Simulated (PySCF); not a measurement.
Isomers of CH12OSi4. Level of theory: TDDFT wB97X-D/def2-SVPD, vertical, gas phase, core orbitals frozen in the response (PySCF 2.14.0, density-fitted response routines). Geometries: GFN2-xTB; one conformer of each isolated species. Triplets are in the Tamm–Dancoff approximation.

Question: Rank by computed HOMO–LUMO gap, lowest first.
A. `CO[SiH2][SiH2][SiH2][SiH3]`
B. `O[SiH2][Si]([SiH3])([SiH3])C`
C. `[SiH3]C[SiH2]O[SiH2][SiH3]`
D. `O[SiH2]C[SiH2][SiH2][SiH3]`
E. `CO[Si@@H]([SiH3])[SiH2][SiH3]`

Answer: E (9.90 eV), B (10.38 eV), A (10.76 eV), C (10.89 eV), D (11.10 eV).

| SMILES | gap (eV) | LUMO (eV) | α (au) | first f ≥ 0.01 (nm) | T1 (eV) | S1 mainly |
| --- | --- | --- | --- | --- | --- | --- |
| CO[Si@@H]([SiH3])[SiH2][SiH3] | 9.90 | 0.43 | 135.4 | 225 | 4.91 | H→L (91%) |
| C[Si]([SiH3])([SiH3])[SiH2]O | 10.38 | 0.77 | 133.7 | 204 | 5.37 | H→L (93%) |
| CO[SiH2][SiH2][SiH2][SiH3] | 10.76 | 0.91 | 131.5 | 193 | 5.72 | H→L (63%) |
| [SiH3]C[SiH2]O[SiH2][SiH3] | 10.89 | 1.05 | 120.7 | 197 | 5.65 | H→L (89%) |
| O[SiH2]C[SiH2][SiH2][SiH3] | 11.10 | 1.12 | 127.4 | 180 | 5.97 | H→L+1 (83%) |

H and L stand for HOMO and LUMO.

Timing: 5 timed runs behind this (TDDFT wB97X-D/def2-SVPD; inputs of 18 atoms) needed 64 s to 1.7 min of wall time each (median 69 s), on one thread of various Arm Neoverse and Intel Xeon processors. The hosts were shared, so the times are rough.
